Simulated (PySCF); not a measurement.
Isomers of C4H6F2O2, one GFN2-xTB conformer each. Single-point energies are computed at PBE0/pcSseg-1 (PySCF, gas phase, no added dispersion term), electronic only.

```tsv
SMILES	GFN2-xTB relative energy (kcal/mol)
O=C(O)CCC(F)F	0.0
CO/C=C/OC(F)F	28.4
FC1(F)COCOC1	9.7
CO[C@H](CF)C(=O)F	24.8
```

Conformers: `[O:1]=[C:2]([OH:3])[CH2:4][CH2:5][CH:6]([F:7])[F:8]` with O1–C2–O3–H 0°, O1–C2–C4–C5 3°, C2–C4–C5–C6 -68°, C4–C5–C6–F7 -59°; `[CH3:1][O:2]/[CH:3]=[CH:4]/[O:5][CH:6]([F:7])[F:8]` with C1–O2–C3–C4 -2°, C3–C4–O5–C6 20°, C4–O5–C6–F7 164°; `[F:1][C:2]1([F:3])[CH2:4][O:5][CH2:6][O:7][CH2:8]1` with F1–C2–C4–O5 79°, C2–C4–O5–C6 53°, C4–O5–C6–O7 -62°, O5–C6–O7–C8 62°; `[CH3:1][O:2][C@H:3]([CH2:4][F:5])[C:6](=[O:7])[F:8]` with C1–O2–C3–C4 -172°, O2–C3–C4–F5 167°, O2–C3–C6–O7 20°.

Task: What does PBE0/pcSseg-1 give for the same structures?

Result: 
```csv
SMILES,PBE0/pcSseg-1 E (Eh),PBE0/pcSseg-1 (kcal/mol),GFN2-xTB (kcal/mol),point group
O=C(O)CCC(F)F,-505.62575,0.0,0.0,C1
FC1(F)COCOC1,-505.57592,31.3,9.7,Cs
CO[C@H](CF)C(=O)F,-505.57392,32.5,24.8,C1
CO/C=C/OC(F)F,-505.54428,51.1,28.4,C1
```

Both levels put the same isomer lowest; measured from each level's own lowest isomer, the values differ by up to 22.7 kcal/mol (CO/C=C/OC(F)F: 28.4 against 51.1). As drawn, the lowest has a C=O bond, an O–H bond and a C(=O)–O unit, which the highest lacks; the highest has a C=C bond outside aromatic rings, which the lowest lacks. Neighbours under 2.5 kcal/mol apart (FC1(F)COCOC1 and CO[C@H](CF)C(=O)F) can change places with a better method, another conformer or zero-point energy.

Task: Which frontier levels, dipoles and rotational constants go with these structures?

Result: 
```csv
SMILES,"HOMO (eV, PBE0/pcSseg-1)",LUMO (eV),dipole (D),"A, B, C (MHz)"
O=C(O)CCC(F)F,-8.46,-0.06,3.06,"4312, 1054, 1007"
FC1(F)COCOC1,-8.07,1.22,2.26,"3436, 1832, 1587"
CO[C@H](CF)C(=O)F,-8.37,-0.87,2.94,"2422, 1742, 1186"
CO/C=C/OC(F)F,-6.76,0.71,3.35,"6257, 893.5, 816.3"
```

Time and hardware: 4 timed runs behind this (PBE0/pcSseg-1 NMR shielding; inputs of 14 atoms) took 18 to 29 s of wall time each, on one thread of Arm Neoverse V2 or Intel Xeon 6975P-C (where recorded). Some hosts were shared, so the times are rough.
